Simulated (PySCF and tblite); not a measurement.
The numbers below are computed, except where a source is named.
C₅H₅NS₂, numbered as in [CH2:1]=[CH:2][c:3]1[n:4][s:5][cH:6][c:7]1[SH:8].

Search: ETKDG and KDG, MMFF94s, GFN2-xTB, 90 starts; geometries at GFN2-xTB. Energies: PBE0-D3(BJ)/pcSseg-1, with GFN2-xTB thermal terms (modes under about 100 cm⁻¹ blended into free rotors). Symmetry numbers and mirror images are counted. Conformers within 2.5 kcal/mol (GFN2-xTB free energy) were kept, 4 at most. Codes: tblite and PySCF.

Torsions listed: C1–C2–C3–N4, C3–C7–S8–H8. Of a mirror pair one member is shown.

| conformer | shape | symmetry | E(GFN2) kcal/mol |
| --- | --- | --- | --- |
| 1 | 180°, 180° | Cs | 0.74 |
| 2 | 0°, 180° | Cs | 0.00 |
| 3 | 145°, -18° | C1 (pair) | 1.68 |
| 4 | 0°, 0° | Cs | 0.84 |

(1) Which of these conformers is the most populated at 298.15 K, and with what share?

(2) Give the DFT energies and free energies relative to the lowest, and all weights.

(3) How does its share change from 250 K to 350 K?

The minima are those of GFN2-xTB; planar forms about aryl–S or allylic bonds may be saddles in DFT.

Answers

(1) Conformer 2, about 49 %. The lead over the next is within the error of the method.

(2) 
| conformer | shape | E(DFT) kcal/mol | G(298.15 K) kcal/mol | weight % |
| --- | --- | --- | --- | --- |
| 1 | 180°, 180° | 0.76 | 1.01 | 9.0 |
| 2 | 0°, 180° | 0.00 | 0.00 | 48.9 |
| 3 | 145°, -18° | 0.95 | 0.83 | 12.1 |
| 4 | 0°, 0° | 0.80 | 0.29 | 30.0 |

(3) From 54 % to 45 %; the mixing entropy goes from 2.34 to 2.64 cal/(mol K).


Conformer gaps in pcSseg-1 on xTB geometries can be 2 kcal/mol off for S=O, P=O and other polar bonds.

Cost: the run behind this (13 atoms in its input) took 4.5 min (wall time) on one thread of Intel Xeon at 2.5 GHz. The host was shared with other jobs, which can slow a run.
